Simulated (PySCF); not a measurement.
**Spinor energies of Md(85+) (mendelevium, charge +85)**

Start: [Ne] 3s2 3p4; 3p1/2 filled at m_j = -1/2, +1/2; 3p3/2 filled at m_j = +1/2, +3/2. Calculated with PySCF 2.14 in an even-tempered Gaussian basis (17 s from 37 bohr⁻², ratio 2.4; 15 p from 48 bohr⁻², ratio 2.4; 4 d from 160 bohr⁻², ratio 2.6; 4 f from 250 bohr⁻², ratio 2.6): generalised Hartree-Fock with the X2C-1e Hamiltonian and a Gaussian nucleus; one run each with spin-orbit coupling (SO) switched off, then screened by Boettger's factors.

```tsv
spinor shell	electrons	ε, spin-free (eV)	ε, screened SO (eV)	weight of nominal j (screened SO)	rms radius, screened SO (bohr)
1s1/2	2	-154937.6	-154776.2	1.000	0.0131
2s1/2	2	-36690.5	-36634.3	1.000	0.0529
2p1/2	2	-31061.0	-35773.2	1.000	0.0438
2p3/2	4	-31061.0	-29500.2	1.000	0.0542
3s1/2	2	-14542.9	-14524.2	1.000	0.129
3p1/2	2	-12950.8	-14200.5	1.000	0.121
3p3/2	2	-12950.8	-12514.8	1.000	0.139
```

```json
{"quantity": "E (hartree)", "spin-free": "-25634.14216", "screened SO": "-25823.14704"}
{"quantity": "M_J", "spin-free": "2", "screened SO": "2"}
{"quantity": "⟨J²⟩", "spin-free": "6.000", "screened SO": "6.000"}
{"quantity": "⟨L²⟩", "spin-free": "2.000", "screened SO": "3.470"}
{"quantity": "⟨S²⟩", "spin-free": "2.000", "screened SO": "1.504"}
```

Each row is a mean over spinors that exchange with the open shell spreads, by up to 55.983 eV (3s1/2).

Breit and QED terms are absent; they matter most for the inner s and p1/2 levels.

Densities and radii are taken from the X2C orbitals without a picture-change correction, which distorts them close to the nucleus.

Without spin-orbit coupling the j labels of p, d and f shells carry no meaning; the spin-free column gives the mean over the occupied spinors of each nl shell.

Time and hardware: of two timed runs behind this, the shorter needed 6.5 s of wall time and the longer 12 s, on one thread of Arm Neoverse N1. The hosts were shared with other jobs, which can slow a run. Work shared with other runs, such as the integrals, isn't counted.
